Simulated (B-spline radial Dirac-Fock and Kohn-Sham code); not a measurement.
# Ionisation of each subshell: Cm⁵¹⁺

System: Cm⁵¹⁺ in the configuration [Kr] 4d9; nuclear rms radius 5.8153 fm (A = 247).

The run's input, task.json:

```json
{"items": [{
  "Z": 96,
  "q": 51,
  "cfg": [[1, 0, 2], [2, 0, 2], [2, 1, 6], [3, 0, 2], [3, 1, 6], [3, 2, 10], [4, 0, 2], [4, 1, 6], [4, 2, 9]],
  "A": 247,
  "rrms": 5.8153,
  "do": ["binding"]
}]}
```

Run with: `python xray_run.py task.json out`

Method: multi-electron Dirac-Fock with separately optimised hole states, Breit and Lamb-shift corrections added in first order. Computed with a radial finite-basis atomic code. Correlation and solid-state effects are left out. Energies are counted from the vacuum level. Subshells whose hole state is unreliable or did not converge are left out.

All terms are in eV, carry their sign (relaxation lowers the binding energy) and add up to the binding energy; ⟨r⟩ is the mean radius of the orbital in the initial state.

```csv
subshell,−ε (Koopmans),relaxation,Breit,QED,binding energy,⟨r⟩ (bohr)
K (1s),131736.7,-75.81,-559.00,-298.53,130803.3,0.013
L1 (2s),27259.8,-32.94,-72.48,-50.83,27103.5,0.053
L2 (2p1/2),26386.9,-38.92,-118.96,-5.09,26224.0,0.043
L3 (2p3/2),21642.7,-32.18,-62.18,-6.91,21541.4,0.053
M1 (3s),8901.0,-9.97,-15.68,-12.17,8863.1,0.137
M2 (3p1/2),8508.9,-11.23,-25.50,-1.61,8470.6,0.128
M3 (3p3/2),7371.4,-8.97,-12.91,-1.97,7347.6,0.147
M4 (3d3/2),6769.3,-11.44,-11.28,0.78,6747.4,0.126
N1 (4s),3946.6,-1.76,-4.88,-3.82,3936.1,0.281
N2 (4p1/2),3765.4,-1.93,-7.75,-0.48,3755.3,0.277
N3 (4p3/2),3405.3,-1.51,-3.80,-0.63,3399.3,0.305
"N4,5 (4d)",3084.4,-1.64,-2.54,0.12,3080.4,0.301
```

For the deepest level, K (1s), the Breit terms make up -0.427 % of the binding energy, QED -0.228 % and orbital relaxation -0.058 %.

Going to the tabulated ground configuration of the next ion removes an electron from N4,5 (4d), computed at 3080.4 eV. NIST lists 3050 ± 4 eV as the ionisation energy of this species (theoretical), -30.36 eV from the computed value. Where a p, d or f shell is open in either ion the computed value averages over both j values and all terms, while the table refers to the lowest levels; that difference holds spin-orbit splitting (largest in heavy or highly charged ions), term energies where several electrons share open shells, and correlation, and it can reach 10 % or more.
